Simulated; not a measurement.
Minus the highest occupied eigenvalue as an estimate of the ionisation energy, Ta20+ to Ta39+. The LB94 potential has the -1/r tail that LDA and GGA lack but no energy functional. All-electron calculation, Dirac Kohn-Sham, LB94 model potential, spin-unpolarised, spherical densities, finite nucleus; open shells fill j = l - 1/2 first; Fermi nuclear charge, rms radius 5.3507 fm. Program: a radial shooting solver on a logarithmic mesh with Libxc functionals.

| species | configuration | HOMO | -e(HOMO) (eV) | <r> (bohr) | IE, NIST (eV) | kind |
|---|---|---|---|---|---|---|
| Ta20+ | [Kr] 4d10 4f7 | 4f7/2 | 540.14 | 0.503 | 570 | theory |
| Ta21+ | [Kr] 4d10 4f6 | 4f5/2 | 586.34 | 0.490 | 610 | theory |
| Ta22+ | [Kr] 4d10 4f5 | 4f5/2 | 630.90 | 0.481 | 660 | theory |
| Ta23+ | [Kr] 4d10 4f4 | 4f5/2 | 676.66 | 0.472 | 700 | theory |
| Ta24+ | [Kr] 4d10 4f3 | 4f5/2 | 723.59 | 0.464 | 750 | theory |
| Ta25+ | [Kr] 4d10 4f2 | 4f5/2 | 771.67 | 0.457 | 790 | theory |
| Ta26+ | [Kr] 4d10 4f1 | 4f5/2 | 820.89 | 0.450 | 832 | theory |
| Ta27+ | [Kr] 4d10 | 4d5/2 | 1061.5 | 0.464 | 1064 | theory |
| Ta28+ | [Kr] 4d9 | 4d5/2 | 1110.3 | 0.460 | 1110 | theory |
| Ta29+ | [Kr] 4d8 | 4d5/2 | 1159.7 | 0.456 | 1160 | theory |
| Ta30+ | [Kr] 4d7 | 4d5/2 | 1209.8 | 0.452 | 1211 | theory |
| Ta31+ | [Kr] 4d6 | 4d5/2 | 1260.5 | 0.448 | 1262 | theory |
| Ta32+ | [Kr] 4d5 | 4d5/2 | 1311.8 | 0.444 | 1313 | theory |
| Ta33+ | [Kr] 4d4 | 4d3/2 | 1381.3 | 0.434 | 1382 | theory |
| Ta34+ | [Kr] 4d3 | 4d3/2 | 1434.7 | 0.430 | 1434 | theory |
| Ta35+ | [Kr] 4d2 | 4d3/2 | 1488.7 | 0.427 | 1490 | theory |
| Ta36+ | [Kr] 4d1 | 4d3/2 | 1543.3 | 0.423 | 1542 | theory |
| Ta37+ | [Kr] | 4p3/2 | 1750.4 | 0.431 | 1748 | theory |
| Ta38+ | [Ar] 3d10 4s2 4p5 | 4p3/2 | 1804.9 | 0.428 | 1799 | theory |
| Ta39+ | [Ar] 3d10 4s2 4p4 | 4p3/2 | 1859.9 | 0.425 | 1857 | theory |

Reference values: NIST Atomic Spectra Database (exp. = measured, semi-emp. = semi-empirical, theory = theoretical value adopted there). Spin polarisation and multiplet splitting are left out.

Beside tabulated values, note that spin-unpolarised runs miss the spin-polarisation part of the exchange energy of open shells.

Cost: 20 timed runs behind this needed 0.06 to 0.1 s of wall time each (median 0.08 s), on one thread (processor not recorded).
